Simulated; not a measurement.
Basis sets compared for InH2(OEt) (C₂H₇InO). Charge 0, multiplicity 1. Geometry r2SCAN-D4/def2-SVP. The program on 4 threads of Arm Neoverse V2 on a shared host; times are rough, and most runs start from earlier orbitals.

Cartesian coordinates in Å:
```
In -0.359 0.314 -2.136
H 0.322 -0.047 -3.665
H -1.762 1.155 -1.617
O 0.868 -0.487 -0.763
C 0.821 -0.515 0.635
C -0.385 0.166 1.262
H 0.851 -1.572 0.972
H 1.745 -0.046 1.035
H -0.351 0.098 2.361
H -0.424 1.236 0.992
H -1.326 -0.302 0.924
```

In the def2 sets In takes a core potential, while STO-3G treats all electrons; there is no spin–orbit coupling.

STO-3G and 6-31G are all-electron sets without relativity, so their totals don't compare with the def2 sets.

Binding counts from free atoms (In doublet, H doublet, O triplet, C triplet) in the same basis, without a counterpoise term.

```csv
level,functions,energy (Eh),HOMO (eV),LUMO (eV),binding per atom (eV),wall time
HF/STO-3G,49,-5835.6015,-7.19,6.06,3.36,0.25 s
PBE-D4/def2-SVP,103,-345.4446,-5.68,-2.09,3.53,0.95 s
PBE0-D4/def2-SVP,103,-345.4597,-7.04,-1.41,3.47,1.1 s
```

Task: Estimate the rows for HF/def2-TZVP, PBE-D4/def2-TZVP, PBE0-D4/def2-TZVP (with forces).

Result: 
```tsv
level	functions	energy (Eh)	HOMO (eV)	LUMO (eV)	binding per atom (eV)	wall time
HF/def2-TZVP	185	-343.9209	-10.80	0.73	2.50	1.7 s
PBE-D4/def2-TZVP	185	-345.6347	-5.81	-2.18	3.51	1.6 s
PBE0-D4/def2-TZVP (with forces)	185	-345.6459	-7.16	-1.50	3.45	3.2 s
```
